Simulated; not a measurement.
`[NH2][Al]([SiH3])[SiH2]O`. The species carries charge 0 and has multiplicity 1.

```xyz
13

N     1.961    0.504   -0.195
Al    0.225    0.159   -0.273
Si   -0.811    0.118   -2.501
Si   -0.863   -0.260    1.904
O     0.237   -0.402    3.147
H     2.554    0.692   -0.987
H     2.486    0.593    0.661
H    -1.932    1.097   -2.600
H     0.157    0.442   -3.589
H    -1.389   -1.224   -2.809
H    -1.746   -1.469    1.849
H    -1.740    0.874    2.309
H     0.863   -1.124    3.084
```

(1) List the harmonic frequencies (cm⁻¹, unscaled) at PBE0-D4/def2-TZVP. (Best estimate.)

(2) Is this a minimum?

(3) Give the ideal-gas thermochemistry at 298.15 K and 1 bar (rigid rotor, harmonic oscillator; point group C1, symmetry number 1).

## Answers

(1) The calculation gave: 37, 46, 57, 109, 129, 177, 206, 314, 361, 415, 447, 461, 466, 479, 668, 716, 807, 823, 854, 870, 901, 936, 937, 939, 1568, 2150, 2188, 2197, 2198, 2199, 3596, 3688, 3926.

(2) Yes, all 33 modes are real.

(3) Zero-point energy 214.5 kJ/mol; H(298) − E = 245.0 kJ/mol; entropy 431.6 J/(mol·K), of which translation 168.7, rotation 121.3, vibration 141.6; G(298) − E = 116.3 kJ/mol. Modes under 100 cm⁻¹ are hindered rotations or soft bends, so the harmonic entropy is rough.

Wall-clock times of runs on this molecule (13 atoms): PBE0-D4/def2-TZVP relaxation, 1.9 min; PBE0-D4/def2-TZVP vibrational analysis, 4 min. They ran on 4 threads of Arm Neoverse V2. The hosts were shared with other jobs. The program was a development build.
